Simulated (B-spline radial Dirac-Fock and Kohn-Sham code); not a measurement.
## Elastic scattering of 200 keV electrons by neutral fermium

Model: relativistic (Dirac) partial waves in the static field of the Dirac-Fock atom with Furness-McCarthy exchange, without polarisation or absorption potentials. Program: a radial atomic solver.

```
θ (°)  dσ/dΩ (a₀²/sr)  Sherman function
    0            1550             0.000
    1             156             0.000
    2            27.3             0.000
    3            8.00             0.000
    5            1.58             0.000
    7           0.516             0.000
   10           0.155             0.000
   15          0.0365             0.003
   20          0.0129             0.010
   25         0.00572             0.021
   30         0.00296             0.035
   40         0.00111             0.055
   50        0.000568             0.038
   60        0.000352            -0.021
   70        0.000243            -0.112
   80        0.000179            -0.220
   90        0.000137            -0.333
  100        0.000109            -0.441
  110        8.77e-05            -0.533
  120        7.25e-05            -0.597
  130        6.12e-05            -0.623
  140        5.30e-05            -0.599
  150        4.71e-05            -0.519
  160        4.32e-05            -0.384
  170        4.09e-05            -0.205
  180        4.02e-05             0.000
```

Q: What integrated cross sections go with this distribution?

A: The total elastic cross section is 0.743 a₀², the first transport cross section 0.00283 a₀² and the second, weighted with (3/2) sin²θ, 0.00617 a₀². The mean deflection is ⟨1 − cos θ⟩ = 0.00381, and 0.066 % of the collisions scatter beyond 90°.

Values without a named source are computed, but for edge energies of neutral atoms, which are taken from tables.
